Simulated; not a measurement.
Q: These are the eigenvalues of the occupied orbitals of an atom or ion with whole-number occupations (hartree). All-electron calculation, scalar-relativistic Kohn-Sham, BLYP, spin-polarised, spherical densities, finite nucleus; Fermi nuclear charge, rms radius of each element as measured or else 0.836 A^(1/3) + 0.57 fm. Program: a radial shooting solver on a logarithmic mesh with Libxc functionals.

1s down: -5174.568
1s up: -5174.568
2s up: -1048.991
2s down: -1048.979
2p up: -859.9420
2p down: -859.9307
3s up: -318.7090
3s down: -318.4158
3p up: -266.9650
3p down: -266.6449
3d up: -227.2769
3d down: -227.0264
4s up: -128.0678
4s down: -127.6415
4p up: -110.4804
4p down: -110.0914
4d up: -95.03942
4d down: -94.65341
4f up: -80.18613
4f down: -79.72904

Which element is it, and in what charge state? The configuration may be excited. Open shells, if any, are filled with parallel spins first.

A: Z = 99, einsteinium, charge +44: Es44+ in [Kr] 4d10 4f9. The list shows which subshells hold electrons but not how many an open one holds; the 1s level, -5174.6 hartree, gives Z - s = 101.7 by -(Z - s)^2/2, which with screening and relativity narrows Z to a few neighbours, and the depths of the outer levels then fix element, charge and occupations together.

The run behind this took 0.29 s of wall time on one thread (processor not recorded).
